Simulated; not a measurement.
Computed with an electronic-structure code on PBE0-D4/def2-TZVP structures; ΔE is electronic, products minus reactants. CBS: MP2 limit from def2 TZ/QZ plus the TZ coupled-cluster correction, frozen cores. DFT in def2-TZVPP. Each species was taken in one conformer, which may not be the lowest.

Reaction (isomerisation): `O=C[SiH]([SiH3])Cl` → `Cl[SiH]1CO[SiH2]1`

`O=C[SiH]([SiH3])Cl`:

```xyz
10

O    -1.213    1.666    1.445
C    -1.535    1.030    0.475
Si   -0.618   -0.614    0.064
Si    1.659   -0.195   -0.276
Cl   -1.457   -1.405   -1.648
H    -2.354    1.390   -0.192
H    -0.872   -1.551    1.187
H     2.339   -1.463   -0.643
H     2.249    0.356    0.970
H     1.802    0.787   -1.382
```

`Cl[SiH]1CO[SiH2]1`:

```xyz
10

Cl   -1.734    1.692   -1.554
Si   -0.169    0.448   -1.068
C     0.711    0.848    0.588
O     0.588   -0.432    1.245
Si   -0.452   -1.380    0.337
H     0.720    0.388   -2.256
H     0.207    1.625    1.171
H     1.768    1.112    0.503
H     0.136   -2.715    0.047
H    -1.775   -1.586    0.987
```

```
        level  ΔE (kJ/mol)
      PBE0-D4        -96.3
MP2/CBS(def2)       -105.4
```

Q: What does CCSD(T)/CBS give? (Estimate.)

A: Computed: -93.2 kJ/mol. The listed levels differ from it by -3.1, -12.2 kJ/mol.

Largest T1 diagnostic among the species: 0.014.

From PBE to PBE0 (25 % exact exchange), in def2-TZVPP and without D4, ΔE moves by −12.8 kJ/mol. In def2-TZVPP, CCSD(T) changes the Hartree–Fock value by −14.1 kJ/mol (the triples alone add +0.9 kJ/mol) and MP2 changes it by −26.3 kJ/mol.

CCSD(T)/CBS has its own doubt, a few kJ/mol and more with outer-core shells, so smaller differences from it don't rank the levels.

Wall times of runs on species here (10 atoms): PBE0-D4/def2-TZVPP single point (2 runs), 2.9 to 4.2 s each; PBE0-D4/def2-TZVP relaxation (2 runs), 32 to 46 s each; CCSD(T)/def2-TZVPP single point (2 runs), 2 to 2.6 min each. They ran on 4 threads of Arm Neoverse V1 or Arm Neoverse V2. The hosts were shared with other jobs. The program was a development build.
